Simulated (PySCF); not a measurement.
## input.py for Fr⁺

Input:

```python
from pyscf import gto, dft

mol = gto.M(
    atom='Fr 0 0 0',
    basis='ano-rcc-vdzp',
    charge=1,
    spin=0,
    verbose=4,
)
mf = dft.RKS(mol, xc='pbesol')
mf = mf.sfx2c1e()
mf.kernel()
mf.dip_moment()
print('orbital energies (hartree):', mf.mo_energy[..., max(0, mol.nelec[1]-3):mol.nelec[0]+3].round(4))
```

```bash
$ OMP_NUM_THREADS=1 python input.py
```

Output (some set-up lines and the per-cycle HOMO/LUMO lines with their warnings removed):

```
PySCF version 2.14.0

[INPUT] verbose = 4
[INPUT] num. atoms = 1
[INPUT] num. electrons = 86
[INPUT] charge = 1
[INPUT] spin (= nelec alpha-beta = 2S) = 0
[INPUT] symmetry False subgroup None
[INPUT] Mole.unit = angstrom
[INPUT] Symbol           X                Y                Z      unit          X                Y                Z       unit  Magmom
[INPUT]  1 Fr     0.000000000000   0.000000000000   0.000000000000 AA    0.000000000000   0.000000000000   0.000000000000 Bohr   0.0

nuclear repulsion = 0
number of shells = 5
number of NR pGTOs = 281
number of NR cGTOs = 72
basis = ano-rcc-vdzp
ecp = {}

******** <class 'pyscf.x2c.sfx2c1e.sfX2C1eRKS'> ********
method = sfX2C1eRKS
initial guess = minao
damping factor = 0
level_shift factor = 0
DIIS = <class 'pyscf.scf.diis.CDIIS'>
diis_start_cycle = 1
diis_space = 8
diis_damp = 0
SCF conv_tol = 1e-09
SCF conv_tol_grad = None
SCF max_cycles = 50
direct_scf = True
direct_scf_tol = 1e-13
XC library pyscf.dft.libxc version 7.0.0
    S. Lehtola, C. Steigemann, M. J.T. Oliveira, and M. A.L. Marques.,  SoftwareX 7, 1–5 (2018)
XC functionals = pbesol
    J. P. Perdew, A. Ruzsinszky, G. I. Csonka, O. A. Vydrov, G. E. Scuseria, L. A. Constantin, X. Zhou, and K. Burke.,  Phys. Rev. Lett. 100, 136406 (2008)
    J. P. Perdew, A. Ruzsinszky, G. I. Csonka, O. A. Vydrov, G. E. Scuseria, L. A. Constantin, X. Zhou, and K. Burke.,  Phys. Rev. Lett. 100, 136406 (2008)
radial grids:
    Treutler-Ahlrichs [JCP 102, 346 (1995); DOI:10.1063/1.469408] (M4) radial grids

becke partition: Becke, JCP 88, 2547 (1988); DOI:10.1063/1.454033
pruning grids: <function nwchem_prune>
grids dens level: 3
symmetrized grids: False
atomic radii adjust function: <function treutler_atomic_radii_adjust>
small_rho_cutoff = 0

******** <class 'pyscf.x2c.sfx2c1e.SpinFreeX2CHelper'> ********
approx = 1e
xuncontract = 1
Set gradient conv threshold to 3.16228e-05
Initial guess from minao.
tot grids = 26240
init E= -24262.8025024471
cycle= 1 E= -24262.6651449196  delta_E= 0.137  |g|= 0.0216  |ddm|= 1.01
cycle= 2 E= -24262.665405989  delta_E= -0.000261  |g|= 0.00336  |ddm|= 0.0429
cycle= 3 E= -24262.6654088751  delta_E= -2.89e-06  |g|= 0.00184  |ddm|= 0.00488
cycle= 4 E= -24262.6654097773  delta_E= -9.02e-07  |g|= 4.47e-05  |ddm|= 0.00158
cycle= 5 E= -24262.6654097777  delta_E= -4.04e-10  |g|= 1.08e-07  |ddm|= 3.11e-05
Extra cycle  E= -24262.6654097777  delta_E= -1.46e-11  |g|= 1.6e-08  |ddm|= 4.27e-08
converged SCF energy = -24262.6654097777
Dipole moment(X, Y, Z, Debye):  0.00000,  0.00000,  0.00000
orbital energies (hartree): [-0.6422 -0.6422 -0.6422 -0.1996 -0.1262 -0.1262]
```

In short: E(SCF) = -24262.665410 Eh, 5 cycles.

It ran on Intel Xeon 6975P-C (1 thread, shared host) in 24 s, peak memory 0.22 GiB.
